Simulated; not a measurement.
All-electron atom: At+ in [Xe] 4f14 5d10 6s1.5 6p4.5 (fractional occupations, a model configuration).

Method: scalar-relativistic Kohn-Sham, PBE, spin-polarised, spherical densities, point nucleus; open shells are filled with parallel spins first (spin-orbit coupling, left out, can overturn this in heavy ions); computed with a radial shooting solver on a logarithmic mesh with Libxc functionals.

Energy parts (eV):
total: -622251.41
kinetic: 711401.78
electron-nucleus: -1558891.31
Hartree: 236417.59
exchange-correlation: -11179.46

Orbitals (lengths in bohr, moments of r in powers of bohr; r(max) is where P^2 peaks; r(90%) holds 90 % of the orbital's charge):
orbital  occ.  eigenvalue (eV)  r(90%)      <r>    r(max)
1s up       1        -95954.79  0.0281  0.01528  0.009291
1s down     1        -95954.73  0.0281  0.01528  0.009291
2s up       1        -17403.39   0.100  0.06428   0.05429
2s down     1        -17403.37   0.100  0.06428   0.05430
2p up       3        -14797.35  0.0961  0.05883   0.04556
2p down     3        -14797.32  0.0961  0.05883   0.04556
3s up       1        -4253.689   0.243   0.1659    0.1532
3s down     1        -4253.658   0.243   0.1659    0.1532
3p up       3        -3514.631   0.252   0.1685    0.1542
3p down     3        -3514.598   0.252   0.1685    0.1542
3d up       5        -2796.851   0.237   0.1528    0.1257
3d down     5        -2796.821   0.237   0.1528    0.1257
4s up       1        -1009.444   0.520   0.3632    0.3433
4s down     1        -1009.394   0.520   0.3632    0.3433
4p up       3        -767.5040   0.562   0.3884    0.3636
4p down     3        -767.4500   0.562   0.3884    0.3636
4d up       5        -498.5758   0.603   0.4064    0.3684
4d down     5        -498.5143   0.603   0.4064    0.3684
4f up       7        -204.3808   0.657   0.4177    0.3276
4f down     7        -204.3129   0.657   0.4177    0.3275
5s up       1        -196.4107    1.12   0.7884    0.7358
5s down     1        -196.2764    1.12   0.7884    0.7360
5p up       3        -126.7016    1.28   0.8950    0.8196
5p down     3        -126.5549    1.28   0.8943    0.8197
5d up       5         -49.4922    1.67    1.122    0.9648
5d down     5         -49.1526    1.65    1.116    0.9638
6s up       1         -28.9324    2.75    1.915     1.705
6s down   0.5         -27.6426    2.76    1.910     1.694
6p up       3         -15.4017    3.57    2.442     2.111
6p down   1.5         -14.0806    3.65    2.476     2.113

The highest occupied level is 6p down at -14.081 eV. The density falls to 0.001 e/bohr^3 at r = 4.34 bohr.

Time and hardware: the run behind this needed 0.41 s on one thread (processor not recorded).
